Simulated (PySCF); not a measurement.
# Core-level binding energies of Si(SiH3)Me3

Species: Si(SiH3)Me3, C3H12Si2.
Cartesian coordinates in Å at the PBE0-D3(BJ)/def2-SVP level; atoms count from 1:
```
atom  x, y, z in Å
Si1   -0.0004    0.0013   -0.1399
Si2   -0.0096   -0.0251    2.2115
H3     0.7130    1.1628    2.7722
H4     0.6563   -1.2565    2.7485
H5    -1.4090    0.0026    2.7490
C6     1.7829    0.0210   -0.7531
H7     1.8085    0.0245   -1.8553
H8     2.3342   -0.8667   -0.4056
H9     2.3196    0.9148   -0.3991
C10   -0.9011    1.5467   -0.7392
H11   -0.9099    1.5861   -1.8408
H12   -0.4106    2.4612   -0.3710
H13   -1.9460    1.5588   -0.3916
C14   -0.8771   -1.5419   -0.7786
H15   -1.9202   -1.5821   -0.4285
H16   -0.3697   -2.4577   -0.4372
H17   -0.8895   -1.5505   -1.8809
```

Theory: delta-SCF UKS SCAN, pcX-2 on the ionised atom, pcseg-1 elsewhere, spin-free X2C (PySCF 2.14.0). These are vertical core ionisation energies against the vacuum level, from separate self-consistent calculations with and without the core hole.

What binding energy does each computed site have?

```
   atom(s)                   environment     level  binding energy (eV)  2p1/2 (eV)  above the level's lowest (eV)  count
       Si1  silicon bonded to 3 C and Si  Si 2p3/2               105.77      106.39                           0.00      1
       Si1  silicon bonded to 3 C and Si     Si 1s              1845.56           –                           0.00      1
       Si2  silicon bonded to Si and 3 H  Si 2p3/2               106.01      106.63                          +0.24      1
       Si2  silicon bonded to Si and 3 H     Si 1s              1845.72           –                          +0.16      1
C6/C10/C14   carbon bonded to Si and 3 H      C 1s               289.94           –                           0.00      3
```

The 2 Si 1s values lie within 0.16 eV of each other; Gaussian lines of 0.5 eV full width would blend them into one maximum.

The 2 Si 2p3/2 values lie within 0.24 eV of each other.

Which photon energy gives electrons from Si 1s of Si2 a kinetic energy of 150 eV, and what is their de Broglie wavelength?

hν = 1845.72 + 150 = 1995.72 eV, recoil neglected; λ = 12.264 Å/√(E/eV) = 1.00 Å.

Give the binding energy of Si 1s of Si2 in hartree and in kJ/mol.

1845.72 eV = 67.8290 Eh = 178085 kJ/mol.

The first atom of each set that the bonding makes equivalent was ionised and stands for the set. The 2p values add to the ΔSCF energy of one spin-free hole a correction within the shell (spin–orbit coupling, ligand field). 2p1/2 minus 2p3/2 (ligand field included): Si 0.62 eV. Isolated species at its PBE0-D3(BJ)/def2-SVP geometry, gas phase.

The PySCF run behind this (17 atoms in its input) took 1.7 min (wall time) on one thread of Intel Xeon at 2.5 GHz, with a peak memory of 0.62 GiB. The host was shared with other jobs.
